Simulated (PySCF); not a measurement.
CH7FOSi2, SMILES C([SiH3])[Si@@H](O)F. Atoms are numbered in the order given.

```xyz
12

O      0.1931    -1.5485     0.6992
Si     0.5466     0.0761     0.8624
F      2.1688     0.2658     1.0388
C     -0.0376     0.8922    -0.7047
Si    -1.6489     0.1659    -1.4001
H      0.3625    -2.1145     1.4715
H     -0.0601     0.6576     2.1053
H     -0.1771     1.9772    -0.5117
H      0.7568     0.8006    -1.4764
H     -2.6865     0.0676    -0.3140
H     -2.1905     1.0634    -2.4819
H     -1.4122    -1.1976    -1.9800
```

The structure is a stationary point at PBE-D3(BJ)/def2-SVP. The structure was generated by enumeration; whether it is a known compound was not checked. Other conformers were not sampled.

Computed with PBE0/def2-TZVP run with PySCF.

Atomic charges (e):

```tsv
atom	meta-Löwdin	Löwdin	IAO	Mulliken
O1	-0.75	-0.12	-0.79	-0.52
Si2	1.25	0.05	1.41	0.65
F3	-0.51	-0.03	-0.54	-0.33
C4	-0.72	-0.51	-0.89	-0.46
Si5	0.48	0.23	0.62	0.14
H6	0.36	0.19	0.37	0.33
H7	-0.13	-0.04	-0.17	-0.05
H8	0.15	0.16	0.17	0.15
H9	0.15	0.16	0.18	0.15
H10	-0.09	-0.03	-0.12	-0.02
H11	-0.09	-0.04	-0.12	-0.03
H12	-0.08	-0.03	-0.11	-0.01
```

Computed Mayer and Wiberg (Löwdin basis) orders of the bonds:
```json
[
 {"bond": "O1–Si2", "Mayer": "1.19", "Wiberg": "1.66"},
 {"bond": "Si2–F3", "Mayer": "1.07", "Wiberg": "1.65"},
 {"bond": "Si2–C4", "Mayer": "1.02", "Wiberg": "1.18"},
 {"bond": "C4–Si5", "Mayer": "0.97", "Wiberg": "1.19"},
 {"bond": "O1–H6", "Mayer": "0.87", "Wiberg": "1.01"},
 {"bond": "Si2–H7", "Mayer": "0.94", "Wiberg": "0.91"},
 {"bond": "C4–H8", "Mayer": "0.92", "Wiberg": "0.83"},
 {"bond": "C4–H9", "Mayer": "0.91", "Wiberg": "0.83"},
 {"bond": "Si5–H10", "Mayer": "0.95", "Wiberg": "0.95"},
 {"bond": "Si5–H11", "Mayer": "0.95", "Wiberg": "0.95"},
 {"bond": "Si5–H12", "Mayer": "0.96", "Wiberg": "0.96"}
]
```
